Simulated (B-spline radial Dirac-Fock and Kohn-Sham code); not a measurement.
# X-ray form factors of dubnium in several charge states

These are calculated numbers from a B-spline atomic structure program; the model is Dirac-Fock orbitals of the configuration average with a finite nucleus.

Configurations: Db⁹⁰⁺ [Ne] 3s2 3p3; Db⁹¹⁺ [Ne] 3s2 3p2; Db⁹⁴⁺ [Ne] 3s1. The first column is f₀ of Db⁹⁰⁺, the others are differences from it.

| s (Å⁻¹) | Db⁹⁰⁺ | Δ Db⁹¹⁺ | Δ Db⁹⁴⁺ |
| --- | --- | --- | --- |
| 0 | 15.000 | -1.000 | -4.000 |
| 0.05 | 14.998 | -1.000 | -3.999 |
| 0.1 | 14.993 | -0.999 | -3.995 |
| 0.15 | 14.984 | -0.997 | -3.990 |
| 0.2 | 14.972 | -0.995 | -3.982 |
| 0.25 | 14.956 | -0.993 | -3.971 |
| 0.3 | 14.936 | -0.989 | -3.959 |
| 0.35 | 14.913 | -0.985 | -3.944 |
| 0.4 | 14.887 | -0.981 | -3.927 |
| 0.45 | 14.857 | -0.976 | -3.907 |
| 0.5 | 14.824 | -0.970 | -3.886 |
| 0.6 | 14.748 | -0.958 | -3.837 |
| 0.7 | 14.659 | -0.943 | -3.780 |
| 0.8 | 14.558 | -0.926 | -3.714 |
| 0.9 | 14.444 | -0.907 | -3.642 |
| 1 | 14.320 | -0.887 | -3.562 |
| 1.1 | 14.184 | -0.865 | -3.476 |
| 1.2 | 14.039 | -0.841 | -3.384 |
| 1.4 | 13.720 | -0.789 | -3.184 |
| 1.6 | 13.370 | -0.734 | -2.966 |
